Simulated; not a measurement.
Species: Lr LXXXVII. Configuration: [Ne] 3s2 3p4.5 3d0.5 (fractional occupations, a model configuration).

Method: scalar-relativistic Kohn-Sham, XLYP, spin-polarised, spherical densities, point nucleus; open shells are filled with parallel spins first (spin-orbit coupling, left out, can overturn this in heavy ions); computed with a radial shooting solver on a logarithmic mesh with Libxc functionals.

Energy parts (eV):
part                       energy
total                  -746051.20
kinetic                 994621.08
electron-nucleus      -1791327.36
Hartree                  58144.64
exchange-correlation     -7489.57

Orbitals (lengths in bohr, moments of r in powers of bohr; <r^-3> diverges for s and p1/2):
orbital	occ.	eigenvalue (eV)	<r^-3>	<r^4>
1s up	1	-162765.3	-	1.029e-07
1s down	1	-162756.7	-	1.029e-07
2s up	1	-38344.84	-	0.00001281
2s down	1	-38334.91	-	0.00001280
2p up	3	-31978.44	79760	0.00001326
2p down	3	-31966.52	79760	0.00001325
3s up	1	-15093.35	-	0.0003718
3s down	1	-15064.37	-	0.0003724
3p up	3	-13288.11	23400	0.0004562
3p down	1.5	-13259.72	23380	0.0004574
3d up	0.5	-12239.50	2373	0.0003197
3d down	0	-12213.39	2376	0.0003201
4s up	0	-7902.365	-	0.004470
4s down	0	-7890.471	-	0.004498
4p up	0	-7190.481	9329	0.005593
4p down	0	-7179.935	9298	0.005637
4d up	0	-6759.640	970.3	0.005129
4d down	0	-6749.717	966.8	0.005172
4f up	0	-6528.953	282.6	0.003006
4f down	0	-6511.258	280.7	0.003045

The highest occupied level is 3d up at -12239.5 eV. The density falls to 0.001 e/bohr^3 at r = 0.40 bohr.

The run behind this took 0.24 s of wall time on one thread of Arm Neoverse N1. The host was shared with other jobs.
